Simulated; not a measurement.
# Which is lower?

The two ends of one reaction step of CH4Cl3Ga, closed shell (PBE0-D4/def2-TZVP).

A:

```csv
atom,x (Å),y (Å),z (Å)
Ga1,-0.4934,-0.4026,-0.4233
Cl2,1.3885,1.3051,-1.5231
Cl3,-0.2773,-2.0176,-1.8187
Cl4,-2.0085,1.0306,-1.0385
H5,0.3130,1.9384,-1.8474
C6,0.1783,-0.4523,1.4013
H7,1.1581,-0.9295,1.4259
H8,0.2495,0.5587,1.8016
H9,-0.5082,-1.0310,2.0221
```

B:

Ga1  (-0.685, -0.174, -1.578)
Cl2  (0.737, 1.080, -2.518)
Cl3  (-0.427, -2.274, -1.631)
Cl4  (-2.472, 0.651, -0.803)
H5  (0.982, 0.742, 0.488)
C6  (0.561, 0.145, 1.300)
H7  (1.313, 0.074, 2.086)
H8  (-0.335, 0.626, 1.687)
H9  (0.326, -0.869, 0.968)
(Å)

Program: an electronic-structure code. Basis: def2-TZVPP. Cores are frozen in the correlated methods. Filled d shells of the heavier atoms are correlated. The def2 sets are not built for correlating such inner shells, so the correlated values are less sure here. B3LYP uses VWN-RPA correlation.

(1) Which structure is lower at CCSD(T), and by how much? (Judge from chemistry; the value comes from the calculation.)

T1 diagnostic: at most 0.011.

## Answers

(1) Computed: B, by 91.7 kJ/mol (electronic energy, against the other). By their contacts, A is a complex of CH₃Cl₂Ga ([CH3][Ga]([Cl])[Cl]) + HCl and B is a complex of GaCl₃ ([Cl][Ga]([Cl])[Cl]) + CH₄.

All methods give the same order:

| method | E(B) − E(A) (kJ/mol) |
| --- | --- |
| SPW92 | -70.7 |
| PBE-D4 | -84.6 |
| BLYP-D4 | -89.3 |
| r2SCAN-D4 | -92.5 |
| B97M-V | -99.9 |
| PBE0-D4 | -89.7 |
| B3LYP-D4 | -93.0 |
| r2SCAN0-D4 | -94.9 |
| BHLYP-D4 | -99.9 |
| CAM-B3LYP-D4 | -92.1 |
| wB97X-V | -92.6 |
| wB97M-V | -89.6 |
| B2PLYP | -95.4 |
| PBE-QIDH | -93.3 |
| RPA on PBE | -89.1 |
| HF | -120.3 |
| MP2 | -90.6 |
| CCSD | -94.1 |
| CCSD(T) | -91.7 |

Labels in which every atom is bracketed show which atoms are joined, not bond orders.

For scale, one of the runs: CCSD(T)/def2-TZVPP, 261 basis functions, launched by `dft run in.yaml --threads 8 --pin off --events-out ev --progress --plain --max-ram 19148MiB`. Time: 2.3 min of wall clock on 8 CPU threads of an Arm Neoverse V2; the host was shared. Peak host memory: 5.8 GiB.
